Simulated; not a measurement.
Candidate structures and what became of them. [BCl4]−. Multiplicity 1 throughout.

Level of theory: PBE0-D3(BJ)/def2-TZVPD, restricted.

```
                                          start                                                                                                        first stationary point          final structure  point group  ΔE (kcal/mol)
-  --------------------------------------------  ----------------------------------------------------------------------------------------------------------------------------  -----------------------  -----------  -------------
A                                 square planar  saddle of order 2 (D4h; square planar; against the end: B–Cl 1.97 against 1.86 Å; sorted bond angles differing by up to 71°)  same bonds, tetrahedral           Td            0.0
B                        trigonal monopyramidal                                                                                                                       minimum  same bonds, tetrahedral           Td            0.0
C                                        seesaw                                                                                                                       minimum  same bonds, tetrahedral           Td            0.0
D                                   tetrahedral                                                                                                                       minimum  same bonds, tetrahedral           Td            0.0
E  square pyramidal with the centre at the apex  saddle of order 2 (D4h; square planar; against the end: B–Cl 1.97 against 1.86 Å; sorted bond angles differing by up to 71°)  same bonds, tetrahedral           Td            0.0
```

A symmetric start tends to keep its symmetry and may stop on a saddle point; such points were followed down their imaginary modes. ΔE is the electronic energy of the final structure above the lowest one found. Bonds are judged by distance (1.2 times the sum of covalent radii, 1.32 for bridging hydrogen, 1.5 where pieces are held stiffly; atoms across a flat four-ring of two O, N, S or halogen bridges, and doubly bridged s-block atoms, are not joined). A few starts can't show that the lowest structure is among them.
